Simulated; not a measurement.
Results of a calculation; reference values are marked as such.
Cf, 98 electrons, occupied as [Rn] 5f10 7s2. Level of theory: scalar-relativistic Kohn-Sham, r2SCAN, spin-unpolarised, spherical densities, finite nucleus; meta-GGA in the generalised Kohn-Sham scheme; Fermi nuclear charge, rms radius 5.84 fm (estimated from 0.836 A^(1/3) + 0.57 fm); hard spherical wall at 15 bohr (a radial shooting solver on a logarithmic mesh with Libxc functionals).

Unscreened Slater integrals over Kohn-Sham orbitals (cm^-1). Empty in this configuration: 7p.

F0(7s,7s): 49570
F0(7s,5f): 63375
G3(7s,5f): 3180.8
F0(7s,6p): 61853
G1(7s,6p): 5378.0
F0(7s,6s): 63044
G0(7s,6s): 1942.7
F0(7s,7p): 40851
G1(7s,7p): 23002
F0(5f,5f): 169160
F2(5f,5f): 82206
F4(5f,5f): 53197
F6(5f,5f): 38902
F0(5f,6p): 134490
F2(5f,6p): 58618
G2(5f,6p): 39107
G4(5f,6p): 28526
F0(5f,6s): 157070
G3(5f,6s): 48689
F0(5f,7p): 46552
F2(5f,7p): 5947.2
G2(5f,7p): 1498.1
G4(5f,7p): 1298.8
F0(6p,6p): 119460
F2(6p,6p): 64951
F0(6p,6s): 131800
G1(6p,6s): 80426
F0(6p,7p): 45815
F2(6p,7p): 8543.6
G0(6p,7p): 1399.3
G2(6p,7p): 1859.4
F0(6s,6s): 150790
F0(6s,7p): 46395
G1(6s,7p): 2447.3
F0(7p,7p): 36196
F2(7p,7p): 19926

Derived for the open shells (J is the average intra-shell exchange parameter used in DFT+U). 5f: F4/F2 = 0.647, F6/F2 = 0.473, J = (286 F2 + 195 F4 + 250 F6)/6435 = 6777 cm^-1.

The run behind this took 0.22 s on one thread (processor not recorded).
